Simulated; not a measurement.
Program: an electronic-structure code. Geometries: PBE0-D4/def2-TZVP. ΔE: electronic, gas phase. CCSD(T)/CBS adds triple-zeta CCSD(T) − MP2 to the extrapolated MP2 energy (def2 sets, frozen cores). Functionals use def2-TZVPP. B3LYP here is the variant with VWN-RPA as its local correlation; programs differ in this. One conformer a species, not always the lowest.

Consider the isomerisation: `N[Si]1(O)CO1` → `O=CN[SiH2]O`.

`N[Si]1(O)CO1`:

Z-matrix (Å, degrees):
```
Si
O 1 1.629
C 1 1.797 2 123.3
N 1 1.678 2 104.8 3 -158.5
O 1 1.635 2 122.1 3 63.1
H 2 0.958 1 117.0 3 -14.2
H 3 1.089 1 123.3 2 -156.5
H 3 1.089 1 123.8 2 11.0
H 4 1.004 1 122.5 2 13.1
H 4 1.004 1 123.3 2 -166.5
```

`O=CN[SiH2]O`:

```xyz
10

O     1.040    0.730    1.377
C     1.277   -0.313    0.801
N     0.437   -0.838   -0.120
Si   -1.057    0.037   -0.453
O    -0.761    1.576   -0.910
H     2.196   -0.895    0.993
H     0.728   -1.680   -0.591
H    -1.673   -0.664   -1.601
H    -1.907   -0.039    0.755
H    -0.279    2.085   -0.250
```

CCSD(T)/CBS gives -6.2 kJ/mol.

Question: Another level gave -13.4 kJ/mol. Which?
A. HF/def2-TZVPP
B. PBE0/def2-TZVPP
C. PBE/def2-TZVPP
D. B3LYP-D4/def2-TZVPP

Answer: B. PBE0 -13.4, PBE -19.9, HF/def2-TZVPP -40.0, B3LYP-D4 -24.4 kJ/mol.

Largest T1 diagnostic among the species: 0.015.

From PBE to PBE0 (25 % exact exchange), in def2-TZVPP and without D4, ΔE moves by +6.4 kJ/mol. In def2-TZVPP, CCSD(T) changes the Hartree–Fock value by +26.4 kJ/mol (the triples alone add −1.3 kJ/mol) and MP2 changes it by +33.2 kJ/mol.

CCSD(T)/CBS has its own doubt, a few kJ/mol and more with outer-core shells, so smaller differences from it don't rank the levels.

Wall times of runs on species here (10 atoms): PBE0-D4/def2-TZVPP single point (2 runs), 2.2 to 3.7 s each; B3LYP-D4/def2-TZVPP single point (2 runs), 3.1 to 6.5 s each; PBE0-D4/def2-TZVP relaxation (2 runs), 56 to 64 s each; PBE0-D4/def2-TZVP vibrational analysis, 1.9 min; CCSD(T)/def2-TZVPP single point (2 runs), 77 s to 3 min each. They ran on 4 threads of Arm Neoverse N1 or Intel Xeon Platinum 8375C. The hosts were shared with other jobs. The program was a development build.
